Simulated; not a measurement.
Reactions of CH$_{7}$NO$_{3}$Si, SMILES `CO[Si](N)(O)O`.

Computed with an electronic-structure code on PBE0-D4/def2-TZVP structures; ΔE is electronic, products minus reactants. CCSD(T)/CBS adds triple-zeta CCSD(T) − MP2 to the extrapolated MP2 energy (def2 sets, frozen cores). This one scheme is used for every species. For Br, Ge outer-core shells are correlated without core-valence functions, which leaves a few kJ/mol of doubt a bond. Scalar relativity is left out up to krypton. One conformer a species, not always the lowest.

**Question.** Order these by ΔE at CCSD(T)/CBS, lowest first. (Estimate.)
A. `CO[Si](N)(O)O` + `O=C[SiH](O)O` → `CO[SiH](O)C=O` + `N[Si](O)(O)O`
B. `CO[Si](N)(O)O` + `N=C=S` → `CN=C=S` + `N[Si](O)(O)O`
C. `CO[Si](N)(O)O` + `[NH2][GeH3]` → `[NH2][GeH2][Si](N)(O)O` + CH₃OH
D. `CO[Si](N)(O)O` + `FB(F)Br` → `N[Si](O)(O)F` + `COB(F)Br`

**Answer.** D (-11.5 kcal/mol), B (-9.6 kcal/mol), A (-0.3 kcal/mol), C (+28.0 kcal/mol).

Largest T1 diagnostic: 0.019, for `N=C=S`.

Wall-clock times of runs on species here: PBE0-D4/def2-TZVP vibrational analysis (9 runs), 20 s to 2.1 min each. They ran on 2 to 4 threads of various AMD EPYC, Arm Neoverse and Intel Xeon processors (where recorded). Some shared hosts; development build.
